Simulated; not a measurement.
Reaction (formal exchange of groups at a Zn–C bond): `C[CH](Cl)[ZnH]` + `O[SiH2][AlH2]` → `[AlH2][SiH2][ZnH]` + `CC(O)Cl`

Program: an electronic-structure code. Geometries: PBE0-D4/def2-TZVP. ΔE: electronic, gas phase. CBS: MP2 limit from def2 TZ/QZ plus the TZ coupled-cluster correction, frozen cores. DFT in def2-TZVPP. B3LYP here is the variant with VWN-RPA as its local correlation; programs differ in this. Scalar relativity is left out up to krypton. Each species was taken in one conformer, which may not be the lowest.

```
             level  ΔE (kJ/mol)  difference from CCSD(T)/CBS
            PBE-D4         44.2                        -27.0
         r2SCAN-D4         55.4                        -15.8
           PBE0-D4         48.3                        -22.9
          B3LYP-D4         63.6                         -7.6
           ωB97X-V         63.0                         -8.2
           ωB97M-V         64.5                         -6.7
            B2PLYP         69.6                         -1.6
               PBE         43.5                        -27.7
            r2SCAN         55.3                        -15.9
              PBE0         47.7                        -23.5
             B3LYP         62.4                         -8.8
     HF/def2-TZVPP         71.5                          0.3
    MP2/def2-TZVPP         79.1                          7.9
SCS-MP2/def2-TZVPP         80.0                          8.8
   CCSD/def2-TZVPP         69.6                         -1.6
CCSD(T)/def2-TZVPP         67.1                         -4.1
     HF/def2-QZVPP         73.9                          2.7
    MP2/def2-QZVPP         82.3                         11.1
SCS-MP2/def2-QZVPP         82.9                         11.7
      HF/CBS(def2)         74.2                          3.0
     MP2/CBS(def2)         83.2                         12.0
    CCSD/CBS(def2)         73.6                          2.4
       CCSD(T)/CBS         71.2                            0
```

Largest T1 diagnostic among the species: 0.015.

From PBE to PBE0 (25 % exact exchange), in def2-TZVPP and without D4, ΔE moves by +4.2 kJ/mol.

CCSD(T)/CBS has its own doubt, a few kJ/mol, so smaller differences from it don't rank the levels.

Wall times of runs on species here (8 to 9 atoms): PBE-D4/def2-TZVPP single point (4 runs), 2.6 to 4.7 s each on 2 to 4 threads; B3LYP-D4/def2-TZVPP single point (4 runs), 4.2 to 8 s each on 2 to 4 threads; wB97X-V/def2-TZVPP single point (4 runs), 7.5 to 15 s each on 2 to 4 threads; wB97M-V/def2-TZVPP single point (4 runs), 11 to 21 s each on 2 to 4 threads; MP2/def2-QZVPP single point (2 runs), 21 to 36 s each on 2 threads; PBE0-D4/def2-TZVP vibrational analysis (3 runs), 93 s to 3.3 min each on 2 to 4 threads. They ran on various AMD EPYC and Arm Neoverse processors. The hosts were shared with other jobs. The program was a development build.
